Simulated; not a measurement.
Two isomers of C3H10B2: A = `BCBCC`, B = `BCB(C)C`.

Calculated with an electronic-structure code (gas phase, PBE0-D4/def2-TZVP geometries, no zero-point term in ΔE). CCSD(T)/CBS adds triple-zeta CCSD(T) − MP2 to the extrapolated MP2 energy (def2 sets, frozen cores). DFT in def2-TZVPP. Each species was taken in one conformer, which may not be the lowest.

(1) Which isomer does CCSD(T)/CBS put lower? Give the gap. (Estimate.)

(2) Give E(B) − E(A) in kJ/mol with CCSD(T)/def2-TZVPP, B2PLYP, ωB97M-V, PBE0-D4, PBE-D4, HF/def2-TZVPP, r2SCAN-D4. (Estimate.)

Largest T1 diagnostic: 0.011.

Answers

(1) Computed: B, by 59.8 kJ/mol.

(2) Computed: CCSD(T)/def2-TZVPP -59.4, B2PLYP -58.8, ωB97M-V -61.4, PBE0-D4 -61.6, PBE-D4 -62.6, HF/def2-TZVPP -50.9, r2SCAN-D4 -65.0. None reverses the order clearly.

In def2-TZVPP, CCSD(T) changes the Hartree–Fock value by −8.5 kJ/mol (the triples alone add −1.1 kJ/mol) and MP2 changes it by −10.4 kJ/mol. The D4 term adds −3.4 kJ/mol with B3LYP and −1.9 kJ/mol with PBE0; it sums over pairs of atoms, weighted by their polarisabilities, and B3LYP, whose exchange is more repulsive, gets the larger term.

B3LYP here is the variant with VWN-RPA as its local correlation; programs differ in this.

Wall times of runs on species here (15 atoms): PBE-D4/def2-TZVPP single point (2 runs), 3 to 3.1 s each; r2SCAN-D4/def2-TZVPP single point (2 runs), 5.5 s each; wB97M-V/def2-TZVPP single point (2 runs), 13 to 14 s each; CCSD(T)/def2-TZVPP single point (2 runs), 13 to 15 min each. They ran on 4 threads of Arm Neoverse V1. The hosts were shared, and the program was a development build.
